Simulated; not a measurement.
Consider the substitution at a C–O bond: `B[SiH2]COC` + NH₃ → `B[SiH2]CN` + CH₃OH.

Computed with an electronic-structure code on PBE0-D4/def2-TZVP structures; ΔE is electronic, products minus reactants. CBS: MP2 limit from def2 TZ/QZ plus the TZ coupled-cluster correction, frozen cores. This one scheme is used for every species. DFT in def2-TZVPP. Each species was taken in one conformer, which may not be the lowest.

| level | ΔE (kJ/mol) |
| --- | --- |
| PBE0-D4 | 1.2 |
| ωB97M-V | 3.5 |

Q: What does CCSD(T)/CBS give? (Best estimate.)

A: the program gave: +2.8 kJ/mol. The listed levels differ from it by -1.6, 0.7 kJ/mol.

Largest T1 diagnostic among the species: 0.011.

CCSD(T)/CBS has its own doubt, a few kJ/mol and more with outer-core shells, so smaller differences from it don't rank the levels.

Wall-clock times of runs on species here: CCSD(T)/def2-TZVPP single point (4 runs), 1.6 s to 11 min each. They ran on 2 to 4 threads of AMD EPYC 7R13 or Arm Neoverse V1 (where recorded). Some shared hosts; development build.
